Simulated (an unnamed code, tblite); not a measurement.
Cost and result up the ladder for `CN(C)c1cc(F)c(-c2cc(F)c(-c3cc(F)c(-c4cc(F)c(C#N)s4)s3)s2)s1` (39 atoms). The state is a singlet with charge 0. Geometry: PBE-D4/def2-SVP.

The unnamed code on 2 threads of AMD EPYC 7R13 on a shared host and a share (18 GiB) of an NVIDIA H100 80GB HBM3; xTB runs through tblite. Times are rough, summed over both states, and most runs start from the orbitals of an earlier one. r2SCAN0-D4/def2-TZVP serves as the yardstick here, not as an exact answer. The other state is a doublet.

The xTB rows come from tblite. Single mean-field runs in def2-TZVP are fitted with def2-universal-jkfit.

Raw xTB energies of ions are shifted by several eV.

| level | functions | wall time | vertical IE (eV) | difference from r2SCAN0-D4/def2-TZVP (eV) |
| --- | --- | --- | --- | --- |
| GFN1-xTB | 156 | - | 12.13 | 5.63 |
| GFN2-xTB | 146 | - | 11.63 | 5.12 |
| PBE-D4/def2-TZVP (with forces) | 983 | 29 s | 6.24 | -0.27 |
| PBE0-D4/def2-TZVP | 983 | 44 s | 6.50 | -0.01 |
| r2SCAN0-D4/def2-TZVP (with forces) | 983 | 44 s | 6.51 | 0.00 |
